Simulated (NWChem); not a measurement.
# AlH3OF2; SMILES of its parts O.[F][AlH][F]

```xyz
7

Al    -0.2427    -0.5030     0.0000
H     -0.4883    -2.0647     0.0000
F     -0.4736     0.3828    -1.4288
F     -0.4736     0.3828     1.4288
O      1.7205    -0.0725     0.0000
H      1.7947     0.5188    -0.7815
H      1.7947     0.5188     0.7815
```
Atoms are numbered in this order, from 1.

Level: PBE-D3(BJ)/def2-SVP (NWChem), optimised geometry, unscaled harmonic frequencies. 

| frequency (cm⁻¹) | IR intensity (km/mol) |
|---|---|
| 98 | 0.1 |
| 199 | 66.3 |
| 248 | 58.9 |
| 303 | 62.1 |
| 420 | 38.3 |
| 569 | 13.6 |
| 594 | 417.4 |
| 605 | 41.8 |
| 677 | 44.0 |
| 741 | 114.1 |
| 881 | 176.4 |
| 1567 | 77.3 |
| 1956 | 139.1 |
| 3602 | 55.1 |
| 3690 | 163.6 |

```
Item                                                                                Value
-----------------------------------------------------------------------  ----------------
zero-point energy                                                           23.1 kcal/mol
thermal correction to the enthalpy at 298.15 K (with zero-point energy)     27.5 kcal/mol
heat capacity Cv                                                         20.0 cal/(mol K)
entropy at 298.15 K and 1 atm (symmetry number 1)                        76.4 cal/(mol K)
dipole moment                                                                      3.73 D
```

Rigid rotor and harmonic oscillator; modes under 100 cm⁻¹ make the entropy uncertain.
